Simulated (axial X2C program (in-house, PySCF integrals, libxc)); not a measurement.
**RfS: properties at the nuclei**

Computed with an in-house all-electron X2C program for linear molecules (integrals from PySCF): two-component X2C with atomic mean-field Coulomb and Gaunt terms, Gaussian nuclei, basis Rf dyall-cv3z, S dyall-av3z with contracted cores.

R = 2.222 Å (near the PBE0 minimum at charge 0 of the determinant lowest at the starting distance; the state shown can have its own minimum elsewhere).

Determinant lowest in the PBE0 search, Ω = 0 (closed shell), highest spinor 38% Rf s, 30% Rf d, 17% S p:

```json
{"level": "PBE0", "qzz Rf (a.u.)": "-14.00", "qzz S (a.u.)": "-0.69", "μ (D)": "-5.04"}
{"level": "HF", "qzz Rf (a.u.)": "-17.56", "qzz S (a.u.)": "-0.85", "μ (D)": "-5.93"}
{"level": "TPSSh", "qzz Rf (a.u.)": "-13.83", "qzz S (a.u.)": "-0.68", "μ (D)": "-4.93"}
{"level": "BHandHLYP", "qzz Rf (a.u.)": "-15.11", "qzz S (a.u.)": "-0.74", "μ (D)": "-5.43"}
{"level": "PBE", "qzz Rf (a.u.)": "-13.29", "qzz S (a.u.)": "-0.66", "μ (D)": "-4.61"}
```

Determinant 1.14 eV from it at PBE0 and this distance, Ω = 1 (⟨Sz⟩ = -0.97, ⟨Lz⟩ = 1.97 at PBE0), spin on the atoms Rf -0.95, S -0.02:

```json
{"level": "PBE0", "Eeff magnitude (GV/cm)": "249", "Ws magnitude Rf (kHz)": "495", "A∥/gI Rf (MHz)": "-11700", "qzz Rf (a.u.)": "-4.46", "A∥/gI S (MHz)": "-81.2", "qzz S (a.u.)": "0.03", "μ (D)": "-5.81"}
{"level": "HF", "Eeff magnitude (GV/cm)": "349", "Ws magnitude Rf (kHz)": "696", "A∥/gI Rf (MHz)": "-14200", "qzz Rf (a.u.)": "-6.77", "A∥/gI S (MHz)": "-80.6", "qzz S (a.u.)": "-0.37", "μ (D)": "-7.45"}
{"level": "TPSSh", "Eeff magnitude (GV/cm)": "229", "Ws magnitude Rf (kHz)": "455", "A∥/gI Rf (MHz)": "-11500", "qzz Rf (a.u.)": "-4.27", "A∥/gI S (MHz)": "-79.1", "qzz S (a.u.)": "0.07", "μ (D)": "-5.63"}
{"level": "BHandHLYP", "Eeff magnitude (GV/cm)": "281", "Ws magnitude Rf (kHz)": "559", "A∥/gI Rf (MHz)": "-12100", "qzz Rf (a.u.)": "-4.89", "A∥/gI S (MHz)": "-90.9", "qzz S (a.u.)": "0.05", "μ (D)": "-6.22"}
{"level": "PBE", "Eeff magnitude (GV/cm)": "219", "Ws magnitude Rf (kHz)": "434", "A∥/gI Rf (MHz)": "-10500", "qzz Rf (a.u.)": "-4.28", "A∥/gI S (MHz)": "-81", "qzz S (a.u.)": "0.13", "μ (D)": "-5.13"}
```

Eeff is the effective electric field on the electron electric dipole moment in this Ω state and Ws the scalar–pseudoscalar constant of the nucleus named (defined with the proton number Z and per Ω); A∥ (defined per Ω) follows by multiplying with gI = μI/(I μN); qzz is the electric field gradient, eQq0 = 234.96 MHz × Q/barn × qzz; μ is positive if the S end (last atom) is positive. The operators were transformed with the bare-nucleus X2C matrices; with these basis sets, hyperfine constants and field gradients can be off by tens of per cent, and where levels differ in sign neither size nor sign is settled.

Task: With Q(33S) = -0.0694 barn (Q from Pyykkö, Mol. Phys. 2018), turn the PBE0 values of the first state into constants in MHz.

Result: eQq0(33S) = 234.96 × (-0.0694) × (-0.69) = 11.3 MHz.

Each state is one determinant with collinear spin, which with several unpaired electrons need not be a pure state. Unrestricted Hartree–Fock can overshoot spin polarisation at the nuclei. With several open shells hyperfine constants can be off by a factor of several. Open-shell Ω = 0 determinants with evenly filled partner blocks cannot be reached by this program, so the Ω shown need not be the lowest component. The search compared states at one distance, so a state with another bond length can lie lower. Further determinants of the search, some of them spin-mixed, are not shown. PBE0 term energies can be off by some tenths of an eV.

Timing: of two timed runs behind this (inputs of 2 atoms), the shorter took 6.4 s of wall time and the longer 11 s, on one thread of Arm Neoverse V2. The hosts were shared with other jobs, which can slow a run.
